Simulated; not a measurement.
Question: The mean radii <r> (bohr) of the occupied orbitals of an atom or ion are listed with their occupations. Method: scalar-relativistic Kohn-Sham, BLYP, spin-polarised, spherical densities, finite nucleus; Fermi nuclear charge, rms radius of each element as measured or else 0.836 A^(1/3) + 0.57 fm; computed with a radial shooting solver on a logarithmic mesh with Libxc functionals.

| orbital | occ. | <r> |
|---|---|---|
| 1s up | 1 | 0.01322 |
| 1s down | 1 | 0.01322 |
| 2s up | 1 | 0.05549 |
| 2s down | 1 | 0.05548 |
| 2p up | 3 | 0.05198 |
| 2p down | 3 | 0.05198 |
| 3s up | 1 | 0.1421 |
| 3s down | 1 | 0.1421 |
| 3p up | 3 | 0.1463 |
| 3p down | 3 | 0.1463 |
| 3d up | 5 | 0.1329 |
| 3d down | 5 | 0.1329 |
| 4s up | 1 | 0.2896 |
| 4s down | 1 | 0.2896 |
| 4p up | 3 | 0.3055 |
| 4p down | 3 | 0.3056 |
| 4d up | 5 | 0.3050 |
| 4d down | 3 | 0.3051 |

Name the element and its charge. Open shells, if any, are filled with parallel spins first.

Answer: Z = 94, plutonium, charge +50: Pu50+ in [Kr] 4d8. The 1s radius gives Z: for a bare nucleus <r> = (2 gamma + 1)/(2Z) with gamma = sqrt(1 - (Z/c)^2), 0.01306 bohr for Z = 94, and screening makes it slightly larger (0.01322 here). The occupations add up to 44, and the charge is Z minus that.

The calculation behind this took 0.21 s of wall time on one thread (processor not recorded).
